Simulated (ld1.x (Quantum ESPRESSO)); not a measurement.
# Pseudopotential generation for Lu (Z = 71): TM, LDA (PZ), fully relativistic.

ld1.x (Quantum ESPRESSO) 7.5 was run on this input:

```
&input
   title='Lu', zed=71., rel=2, dft='PZ', iswitch=3,
   config='[Xe] 4f14 5d1 6s1.75 6p0.25', rel_dist='average',
   nld=7, rlderiv=2.20, eminld=-7.0, emaxld=5.0, deld=0.02
 /
 &inputp
   pseudotype=2, tm=.true., lloc=0,
   nlcc=.true., rcore=1.05,
   file_pseudopw='Lu.UPF', file_wfcaegen='ae.wfc', file_wfcncgen='nc.wfc', file_beta='beta', file_chi='chi'
 /
4
5P  2  1   6.00   0.00  1.40  1.40  0.0
5D  3  2   1.00   0.00  2.00  2.00  0.0
4F  4  3  14.00   0.00  1.10  1.10  0.0
5S  1  0   2.00   0.00  1.60  1.60  0.0
 &test
   configts(1)='4f14 5s2 5p6 5d1 6s1.75 6p0.25'
 /
```

Command:

```bash
ld1.x < Lu.in > Lu.out
```

Output (shortened: banner, matrices, multipoles, cross overlaps and the repeated all-electron block are left out):

```
Program LD1 v.7.5
 state nlj           4           3   2.5000000000000000       not converged
 state nlj           4           3   3.5000000000000000       not converged
 state nlj           4           3   2.5000000000000000       not converged
 state nlj           4           3   3.5000000000000000       not converged
 state nlj           5           2   1.5000000000000000       not converged
 state nlj           5           2   2.5000000000000000       not converged
 state nlj           6           1  0.50000000000000000       not converged
 state nlj           6           1   1.5000000000000000       not converged
 classical turning point too close to mesh           6           0          -1
     --------------------------- All-electron run ----------------------------

     Lu
     dirac relativistic calculation

     atomic number is 71.00
     dft =PZ   lsd =0 sic =0 latt =0  beta=0.20 tr2=1.0E-14
     Exchange-correlation= PZ
                           (   1   1   0   0   0   0   0)
     mesh =1271 r(mesh) = 100.71756 a.u. xmin = -7.00 dx = 0.01250
     1 Ry =  13.60569312 eV, c = 137.03599908

     n l j   nl                  e(Ry)          e(Ha)          e(eV)
     Spin orbit split results
     1 0 0.5 1S 1( 2.00)     -4638.5001     -2319.2500    -63110.0087
     2 0 0.5 2S 1( 2.00)      -789.2004      -394.6002    -10737.6188
     2 1 0.5 2P 1( 2.00)      -753.4695      -376.7347    -10251.4743
     2 1 1.5 2P 1( 4.00)      -671.4184      -335.7092     -9135.1121
     3 0 0.5 3S 1( 2.00)      -178.8220       -89.4110     -2432.9972
     3 1 0.5 3P 1( 2.00)      -162.9924       -81.4962     -2217.6251
     3 1 1.5 3P 1( 4.00)      -145.4967       -72.7483     -1979.5832
     4 0 0.5 4S 1( 2.00)       -35.5714       -17.7857      -483.9735
     4 1 0.5 4P 1( 2.00)       -29.1294       -14.5647      -396.3255
     4 1 1.5 4P 1( 4.00)       -25.1320       -12.5660      -341.9389
     3 2 1.5 3D 1( 4.00)      -118.5513       -59.2757     -1612.9727
     3 2 2.5 3D 1( 6.00)      -114.7284       -57.3642     -1560.9599
     5 0 0.5 5S 1( 2.00)        -4.5151        -2.2576       -61.4314
     5 1 0.5 5P 1( 2.00)        -2.7293        -1.3647       -37.1342
     5 1 1.5 5P 1( 4.00)        -2.2189        -1.1095       -30.1903
     4 2 1.5 4D 1( 4.00)       -14.5256        -7.2628      -197.6311
     4 2 2.5 4D 1( 6.00)       -13.7959        -6.8979      -187.7022
     4 3 2.5 4F 1( 6.00)        -0.8089        -0.4044       -11.0050
     4 3 3.5 4F 1( 8.00)        -0.6967        -0.3483        -9.4790
     5 2 1.5 5D 1( 0.40)        -0.1779        -0.0889        -2.4204
     5 2 2.5 5D 1( 0.60)        -0.1533        -0.0767        -2.0863
     6 0 0.5 6S 1( 1.75)        -0.3705        -0.1853        -5.0413
     6 1 0.5 6P 1( 0.08)        -0.1355        -0.0677        -1.8432
     6 1 1.5 6P 1( 0.17)        -0.1094        -0.0547        -1.4880
     Averaged results
     1 0     1S 1( 2.00)     -4638.5001     -2319.2500    -63110.0087
     2 0     2S 1( 2.00)      -789.2004      -394.6002    -10737.6188
     2 1     2P 1( 6.00)      -698.7687      -349.3844     -9507.2328
     3 0     3S 1( 2.00)      -178.8220       -89.4110     -2432.9972
     3 1     3P 1( 6.00)      -151.3286       -75.6643     -2058.9305
     4 0     4S 1( 2.00)       -35.5714       -17.7857      -483.9735
     4 1     4P 1( 6.00)       -26.4645       -13.2322      -360.0677
     3 2     3D 1(10.00)      -116.2576       -58.1288     -1581.7650
     5 0     5S 1( 2.00)        -4.5151        -2.2576       -61.4314
     5 1     5P 1( 6.00)        -2.3891        -1.1945       -32.5050
     4 2     4D 1(10.00)       -14.0878        -7.0439      -191.6737
     4 3     4F 1(14.00)        -0.7448        -0.3724       -10.1330
     5 2     5D 1( 1.00)        -0.1632        -0.0816        -2.2200
     6 0     6S 1( 1.75)        -0.3705        -0.1853        -5.0413
     6 1     6P 1( 0.25)        -0.1181        -0.0590        -1.6064

     final scf error:  8.8E-16 reached in  36 iterations

     Etot =  -29144.424852 Ry,  -14572.212426 Ha, -396530.100781 eV

     Ekin =   32486.562162 Ry,   16243.281081 Ha,  442002.195402 eV
     Encl =  -72499.299587 Ry,  -36249.649794 Ha, -986403.221817 eV
     Eh   =   11454.699852 Ry,    5727.349926 Ha,  155849.130998 eV
     Exc  =    -586.387279 Ry,    -293.193639 Ha,   -7978.205365 eV

     normalization and overlap integrals

     s(1S/1S) =  1.000000  <r> =   0.0193  <r2> =    0.0005  r(max) =   0.0121
     s(2S/2S) =  1.000000  <r> =   0.0813  <r2> =    0.0079  r(max) =   0.0698
     s(2P/2P) =  1.000000  <r> =   0.0674  <r2> =    0.0056  r(max) =   0.0523
     s(2P/2P) =  1.000000  <r> =   0.0750  <r2> =    0.0069  r(max) =   0.0586
     s(3S/3S) =  1.000000  <r> =   0.2123  <r2> =    0.0517  r(max) =   0.1969
     s(3P/3P) =  1.000000  <r> =   0.2021  <r2> =    0.0476  r(max) =   0.1849
     s(3P/3P) =  1.000000  <r> =   0.2164  <r2> =    0.0543  r(max) =   0.1969
     s(4S/4S) =  1.000000  <r> =   0.4781  <r2> =    0.2584  r(max) =   0.4492
     s(4P/4P) =  1.000000  <r> =   0.4851  <r2> =    0.2682  r(max) =   0.4492
     s(4P/4P) =  1.000000  <r> =   0.5180  <r2> =    0.3057  r(max) =   0.4782
     s(3D/3D) =  1.000000  <r> =   0.1899  <r2> =    0.0424  r(max) =   0.1553
     s(3D/3D) =  1.000000  <r> =   0.1943  <r2> =    0.0442  r(max) =   0.1592
     s(5S/5S) =  1.000000  <r> =   1.1717  <r2> =    1.5478  r(max) =   1.0380
     s(5P/5P) =  1.000000  <r> =   1.3160  <r2> =    1.9741  r(max) =   1.1329
     s(5P/5P) =  1.000000  <r> =   1.4323  <r2> =    2.3422  r(max) =   1.2212
     s(4D/4D) =  1.000000  <r> =   0.5411  <r2> =    0.3403  r(max) =   0.4782
     s(4D/4D) =  1.000000  <r> =   0.5527  <r2> =    0.3549  r(max) =   0.4842
     s(4F/4F) =  1.000000  <r> =   0.7161  <r2> =    0.6820  r(max) =   0.4664
     s(4F/4F) =  1.000000  <r> =   0.7325  <r2> =    0.7192  r(max) =   0.4723
     s(5D/5D) =  1.000000  <r> =   2.7382  <r2> =    9.5103  r(max) =   1.7992
     s(5D/5D) =  1.000000  <r> =   2.8959  <r2> =   10.6881  r(max) =   1.8914
     s(6S/6S) =  1.000000  <r> =   3.5896  <r2> =   14.7075  r(max) =   3.0036
     s(6P/6P) =  1.000000  <r> =   4.9331  <r2> =   28.2358  r(max) =   4.0041
     s(6P/6P) =  1.000000  <r> =   5.4015  <r2> =   33.8413  r(max) =   4.3702

     ------------------------ End of All-electron run ------------------------

     --------------------- Generating NC pseudopotential ---------------------

      Generating local pot.: lloc=0, matching radius rcloc =   1.6000

      Computing core charge for nlcc:

       r > 1.05 : true rho core
       r < 1.05 : rho core = a sin(br)/r    a=   5.88  b=   2.66

      Integrated core pseudo-charge :   4.69

     Fully relativistic calculation: |psi|^2

     Wfc 5P LC norm =  0.99972536 SC norm =  0.00027430 missing  0.00000034

     Wfc 5P LC norm =  0.99976695 SC norm =  0.00023097 missing  0.00000208

     Wfc 5D LC norm =  0.99993069 SC norm =  0.00006872 missing  0.00000059

     Wfc 5D LC norm =  0.99993772 SC norm =  0.00005327 missing  0.00000901

     Wfc 4F LC norm =  0.99922333 SC norm =  0.00077667 missing  0.00000000

     Wfc 4F LC norm =  0.99924443 SC norm =  0.00075510 missing  0.00000048

      Wfc   5P  rcut= 1.401  Using Troullier-Martins method

      Wfc   5P  rcut= 1.401  Using Troullier-Martins method

      Wfc   5D  rcut= 1.988  Using Troullier-Martins method

      Wfc   5D  rcut= 1.988  Using Troullier-Martins method

      Wfc   4F  rcut= 1.091  Using Troullier-Martins method

      Wfc   4F  rcut= 1.091  Using Troullier-Martins method

     ------------------- End of pseudopotential generation -------------------

 state nlj           4           3   2.5000000000000000       not converged
 state nlj           4           3   3.5000000000000000       not converged
 state nlj           4           3   2.5000000000000000       not converged
 state nlj           4           3   3.5000000000000000       not converged
 state nlj           5           2   1.5000000000000000       not converged
 state nlj           5           2   2.5000000000000000       not converged
 state nlj           6           1  0.50000000000000000       not converged
 state nlj           6           1   1.5000000000000000       not converged
 classical turning point too close to mesh           6           0          -1
     Computing logarithmic derivative in   2.21132

       Warning: n=4, l=3 expected 0 nodes, found 1
       Setting wfc to zero for this iteration
       (This warning will only be printed once per wavefunction)

     Computing logarithmic derivative in   2.21132
     Computing the partial wave expansion
       no projector for channel:   0
     R is outside the sphere for l=    1 j= 0.50
     R is outside the sphere for l=    1 j= 1.50
     R is outside the sphere for l=    2 j= 1.50
     R is outside the sphere for l=    2 j= 2.50
     R is outside the sphere for l=    3 j= 2.50
     R is outside the sphere for l=    3 j= 3.50

     ---------------------- Testing the pseudopotential ----------------------

     Lu
     dirac relativistic calculation

     atomic number is 71.00   valence charge is 25.00
     dft =PZ   lsd =0 sic =0 latt =0  beta=0.20 tr2=1.0E-14
     mesh =1271 r(mesh) = 100.71756 xmin = -7.00 dx = 0.01250

     n l  j  nl             e AE (Ry)       e PS (Ry)    De AE-PS (Ry)
     4 3 2.5 4F   1( 6.00)       -0.80885       -0.80879       -0.00007
     4 3 3.5 4F   1( 8.00)       -0.69669       -0.69673        0.00004
     1 0 0.5 5S   1( 2.00)       -4.51513       -4.51513        0.00001
     2 1 0.5 5P   1( 2.00)       -2.72931       -2.72932        0.00000
     2 1 1.5 5P   1( 4.00)       -2.21895       -2.21899        0.00004
     3 2 1.5 5D   1( 0.40)       -0.17790       -0.17789       -0.00001
     3 2 2.5 5D   1( 0.60)       -0.15334       -0.15334        0.00000
     2 0 0.5 6S   1( 1.75)       -0.37053       -0.39938        0.02885  !
     3 1 0.5 6P   1( 0.08)       -0.13547       -0.14196        0.00649  !
     3 1 1.5 6P   1( 0.17)       -0.10937       -0.11035        0.00098

     eps = 1.0E-15  iter = 19

     Etot =  -29144.424852 Ry,  -14572.212426 Ha, -396530.100781 eV
     Etotps =  -540.207407 Ry,    -270.103704 Ha,   -7349.896206 eV

     Ekin =     612.759025 Ry,     306.379512 Ha,    8337.011249 eV
     Encl =   -1080.420495 Ry,    -540.210248 Ha,  -14699.869700 eV
     Ehrt =     513.354149 Ry,     256.677075 Ha,    6984.539015 eV
     Ecxc =     -55.221405 Ry,     -27.610703 Ha,    -751.325491 eV
     (Ecc =      -4.121455 Ry,      -2.060727 Ha,     -56.075249 eV)
     Epseu=    -530.678681 Ry,    -265.339340 Ha,   -7220.251278 eV

     ---------------------- End of pseudopotential test ----------------------
```

A Bessel basis up to 400 Ry misses an occupied level by 0.90 Ry, so cutoffs and ghosts were not judged. The potential misses its own reference levels by up to 0.4 eV. ld1.x takes every shell without a wave as core, so the model core holds the 6p, 6s electrons as well and exchange and correlation see them twice. This cancels in the reference configuration, but the file is broken for other ones, and its errors say nothing about a proper core correction.

Generation and configuration tests took about 4.5 s on one core of a shared server CPU.

Transferability test of the new file with ld1.x, input:

```
&input
   title='Lu', zed=71., rel=2, dft='PZ', iswitch=2,
   config='[Xe] 4f14 5d1 6s1.75 6p0.25', rel_dist='average'
 /
 &test
   file_pseudo='Lu.UPF', nconf=8,
   configts(1)='4f14 5s2 5p6 5d1 6s1.75 6p0.25',
   configts(2)='4f14 5s2 5p6 5d1 6s2 6p0',
   configts(3)='4f14 5s2 5p6 5d1 6s1 6p0',
   configts(4)='4f14 5s2 5p6 5d1 6s0 6p0',
   configts(5)='4f14 5s2 5p6 5d2 6s0 6p0',
   configts(6)='4f14 5s2 5p6 5d1 6s0 6p1',
   configts(7)='4f14 5s2 5p6 5d1 6s1.5 6p0',
   configts(8)='4f14 5s2 5p6 5d0 6s2 6p1'
 /
```

```bash
ld1.x < Lu.test.in > Lu.test.out
```

Pseudopotential blocks of its output, shortened (energy terms left out; the distinct warnings before each block abridged to one line each):

```
     BEWARE! Errors in PS-KS equations
     Warning: n=4, l=3 expected 0 nodes, found 1
     ---------------------- Testing the pseudopotential ----------------------

     n l  j  nl             e AE (Ry)       e PS (Ry)    De AE-PS (Ry)
     4 3 2.5 4F   1( 6.00)       -0.80885       -0.80879       -0.00007
     4 3 3.5 4F   1( 8.00)       -0.69669       -0.69673        0.00004
     1 0 0.5 5S   1( 2.00)       -4.51513       -4.51513        0.00001
     2 1 0.5 5P   1( 2.00)       -2.72931       -2.72932        0.00000
     2 1 1.5 5P   1( 4.00)       -2.21895       -2.21899        0.00004
     3 2 1.5 5D   1( 0.40)       -0.17790       -0.17789       -0.00001
     3 2 2.5 5D   1( 0.60)       -0.15334       -0.15334        0.00000
     2 0 0.5 6S   1( 1.75)       -0.37053       -0.39938        0.02885  !
     3 1 0.5 6P   1( 0.08)       -0.13547       -0.14196        0.00649  !
     3 1 1.5 6P   1( 0.17)       -0.10937       -0.11035        0.00098

     eps = 3.0E-15  iter = 16

     Etot =  -29144.424852 Ry,  -14572.212426 Ha, -396530.100782 eV
     Etotps =  -540.207405 Ry,    -270.103703 Ha,   -7349.896178 eV

     ---------------------- End of pseudopotential test ----------------------

          ---------------------- Testing the pseudopotential ----------------------

     n l  j  nl             e AE (Ry)       e PS (Ry)    De AE-PS (Ry)
     4 3 2.5 4F   1( 6.00)       -0.78115       -0.77836       -0.00280
     4 3 3.5 4F   1( 8.00)       -0.66900       -0.66634       -0.00266
     1 0 0.5 5S   1( 2.00)       -4.48721       -4.48550       -0.00171
     2 1 0.5 5P   1( 2.00)       -2.70152       -2.70000       -0.00152
     2 1 1.5 5P   1( 4.00)       -2.19132       -2.18992       -0.00139
     3 2 1.5 5D   1( 0.40)       -0.15606       -0.15515       -0.00091
     3 2 2.5 5D   1( 0.60)       -0.13215       -0.13137       -0.00078
     2 0 0.5 6S   1( 2.00)       -0.35337       -0.38076        0.02740  !
     3 1 0.5 6P   1( 0.00)       -0.12152       -0.12851        0.00700  !
     3 1 1.5 6P   1( 0.00)       -0.09604       -0.09835        0.00231

     eps = 4.8E-15  iter = 18

     Etot =  -29144.487500 Ry,  -14572.243750 Ha, -396530.953150 eV
     Etotps =  -540.276259 Ry,    -270.138129 Ha,   -7350.832979 eV
     dEtot_ae =      -0.062648 Ry
     dEtot_ps =      -0.068854 Ry,   Delta E=       0.006206 Ry

     ---------------------- End of pseudopotential test ----------------------

          ---------------------- Testing the pseudopotential ----------------------

     n l  j  nl             e AE (Ry)       e PS (Ry)    De AE-PS (Ry)
     4 3 2.5 4F   1( 6.00)       -1.28187       -1.31234        0.03046  !
     4 3 3.5 4F   1( 8.00)       -1.16967       -1.20013        0.03046  !
     1 0 0.5 5S   1( 2.00)       -4.98864       -5.01581        0.02717  !
     2 1 0.5 5P   1( 2.00)       -3.20258       -3.22872        0.02614  !
     2 1 1.5 5P   1( 4.00)       -2.69171       -2.71727        0.02556  !
     3 2 1.5 5D   1( 0.40)       -0.61699       -0.64151        0.02452  !
     3 2 2.5 5D   1( 0.60)       -0.58770       -0.61232        0.02462  !
     2 0 0.5 6S   1( 1.00)       -0.77107       -0.83282        0.06175  !
     3 1 0.5 6P   1( 0.00)       -0.48439       -0.52374        0.03935  !
     3 1 1.5 6P   1( 0.00)       -0.44136       -0.47216        0.03080  !

     eps = 8.5E-15  iter = 18

     Etot =  -29143.930211 Ry,  -14571.965105 Ha, -396523.370848 eV
     Etotps =  -539.675512 Ry,    -269.837756 Ha,   -7342.659401 eV
     dEtot_ae =       0.494641 Ry
     dEtot_ps =       0.531893 Ry,   Delta E=      -0.037252 Ry

     ---------------------- End of pseudopotential test ----------------------

          BEWARE! Errors in PS-KS equations
     ---------------------- Testing the pseudopotential ----------------------

     n l  j  nl             e AE (Ry)       e PS (Ry)    De AE-PS (Ry)
     4 3 2.5 4F   1( 6.00)       -1.87072       -1.94327        0.07255  !
     4 3 3.5 4F   1( 8.00)       -1.75842       -1.83076        0.07234  !
     1 0 0.5 5S   1( 2.00)       -5.57891       -5.64098        0.06207  !
     2 1 0.5 5P   1( 2.00)       -3.79088       -3.85016        0.05928  !
     2 1 1.5 5P   1( 4.00)       -3.27768       -3.33543        0.05775  !
     3 2 1.5 5D   1( 0.40)       -1.14817       -1.20813        0.05996  !
     3 2 2.5 5D   1( 0.60)       -1.11326       -1.17387        0.06061  !
     2 0 0.5 6S   1( 0.00)       -1.22530       -1.34443        0.11914  !
     3 1 0.5 6P   1( 0.00)       -0.88247       -0.98258        0.10011  !
     3 1 1.5 6P   1( 0.00)       -0.82096       -0.42109       -0.39987  !

     eps = 6.7E-15  iter = 14

     Etot =  -29142.932695 Ry,  -14571.466347 Ha, -396509.798950 eV
     Etotps =  -538.591001 Ry,    -269.295500 Ha,   -7327.903873 eV
     dEtot_ae =       1.492157 Ry
     dEtot_ps =       1.616405 Ry,   Delta E=      -0.124248 Ry

     ---------------------- End of pseudopotential test ----------------------

          ---------------------- Testing the pseudopotential ----------------------

     n l  j  nl             e AE (Ry)       e PS (Ry)    De AE-PS (Ry)
     4 3 2.5 4F   1( 6.00)       -1.15327       -1.21651        0.06324  !
     4 3 3.5 4F   1( 8.00)       -1.04115       -1.10410        0.06295  !
     1 0 0.5 5S   1( 2.00)       -4.85582       -4.90789        0.05207  !
     2 1 0.5 5P   1( 2.00)       -3.07481       -3.12314        0.04833  !
     2 1 1.5 5P   1( 4.00)       -2.56851       -2.61507        0.04656  !
     3 2 1.5 5D   1( 0.80)       -0.53630       -0.57797        0.04167  !
     3 2 2.5 5D   1( 1.20)       -0.51015       -0.55173        0.04158  !
     2 0 0.5 6S   1( 0.00)       -0.71998       -0.79507        0.07509  !
     3 1 0.5 6P   1( 0.00)       -0.44823       -0.50063        0.05240  !
     3 1 1.5 6P   1( 0.00)       -0.40937       -0.12281       -0.28656  !

     eps = 1.8E-15  iter = 16

     Etot =  -29143.743903 Ry,  -14571.871952 Ha, -396520.836000 eV
     Etotps =  -539.454060 Ry,    -269.727030 Ha,   -7339.646397 eV
     dEtot_ae =       0.680949 Ry
     dEtot_ps =       0.753345 Ry,   Delta E=      -0.072396 Ry

     ---------------------- End of pseudopotential test ----------------------

          ---------------------- Testing the pseudopotential ----------------------

     n l  j  nl             e AE (Ry)       e PS (Ry)    De AE-PS (Ry)
     4 3 2.5 4F   1( 6.00)       -1.38723       -1.43326        0.04604  !
     4 3 3.5 4F   1( 8.00)       -1.27499       -1.32084        0.04585  !
     1 0 0.5 5S   1( 2.00)       -5.09513       -5.13214        0.03701  !
     2 1 0.5 5P   1( 2.00)       -3.30795       -3.34281        0.03486  !
     2 1 1.5 5P   1( 4.00)       -2.79580       -2.82956        0.03376  !
     3 2 1.5 5D   1( 0.40)       -0.69926       -0.72926        0.03000  !
     3 2 2.5 5D   1( 0.60)       -0.66815       -0.69790        0.02975  !
     2 0 0.5 6S   1( 0.00)       -0.83169       -0.89905        0.06735  !
     3 1 0.5 6P   1( 0.33)       -0.53802       -0.57457        0.03655  !
     3 1 1.5 6P   1( 0.67)       -0.49351       -0.51778        0.02427  !

     eps = 2.5E-15  iter = 18

     Etot =  -29143.611369 Ry,  -14571.805684 Ha, -396519.032779 eV
     Etotps =  -539.322632 Ry,    -269.661316 Ha,   -7337.858229 eV
     dEtot_ae =       0.813483 Ry
     dEtot_ps =       0.884773 Ry,   Delta E=      -0.071290 Ry

     ---------------------- End of pseudopotential test ----------------------

          ---------------------- Testing the pseudopotential ----------------------

     n l  j  nl             e AE (Ry)       e PS (Ry)    De AE-PS (Ry)
     4 3 2.5 4F   1( 6.00)       -1.01817       -1.03113        0.01296  !
     4 3 3.5 4F   1( 8.00)       -0.90600       -0.91903        0.01303  !
     1 0 0.5 5S   1( 2.00)       -4.72449       -4.73660        0.01211  !
     2 1 0.5 5P   1( 2.00)       -2.93880       -2.95054        0.01174  !
     2 1 1.5 5P   1( 4.00)       -2.42846       -2.44001        0.01155  !
     3 2 1.5 5D   1( 0.40)       -0.37536       -0.38632        0.01096  !
     3 2 2.5 5D   1( 0.60)       -0.34871       -0.35973        0.01103  !
     2 0 0.5 6S   1( 1.50)       -0.55483       -0.59777        0.04294  !
     3 1 0.5 6P   1( 0.00)       -0.29506       -0.31635        0.02130  !
     3 1 1.5 6P   1( 0.00)       -0.26069       -0.27533        0.01464  !

     eps = 8.3E-15  iter = 21

     Etot =  -29144.261181 Ry,  -14572.130591 Ha, -396527.873927 eV
     Etotps =  -540.032495 Ry,    -270.016247 Ha,   -7347.516402 eV
     dEtot_ae =       0.163671 Ry
     dEtot_ps =       0.174910 Ry,   Delta E=      -0.011240 Ry

     ---------------------- End of pseudopotential test ----------------------

          BEWARE! Errors in PS-KS equations
     ---------------------- Testing the pseudopotential ----------------------

     n l  j  nl             e AE (Ry)       e PS (Ry)    De AE-PS (Ry)
     4 3 2.5 4F   1( 6.00)       -1.01350       -0.99381       -0.01969  !
     4 3 3.5 4F   1( 8.00)       -0.90122       -0.88184       -0.01938  !
     1 0 0.5 5S   1( 2.00)       -4.72406       -4.71001       -0.01405  !
     2 1 0.5 5P   1( 2.00)       -2.93206       -2.92024       -0.01181  !
     2 1 1.5 5P   1( 4.00)       -2.41598       -2.40516       -0.01082  !
     3 2 1.5 5D   1( 0.00)       -0.30988       -0.30260       -0.00728  !
     3 2 2.5 5D   1( 0.00)       -0.27945       -0.27238       -0.00707  !
     2 0 0.5 6S   1( 2.00)       -0.45302       -0.48170        0.02868  !
     3 1 0.5 6P   1( 0.33)       -0.18869       -0.19195        0.00326
     3 1 1.5 6P   1( 0.67)       -0.15538       -0.15103       -0.00434

     eps = 6.7E-15  iter = 18

     Etot =  -29144.409384 Ry,  -14572.204692 Ha, -396529.890334 eV
     Etotps =  -540.202930 Ry,    -270.101465 Ha,   -7349.835291 eV
     dEtot_ae =       0.015468 Ry
     dEtot_ps =       0.004475 Ry,   Delta E=       0.010993 Ry

     ---------------------- End of pseudopotential test ----------------------
```
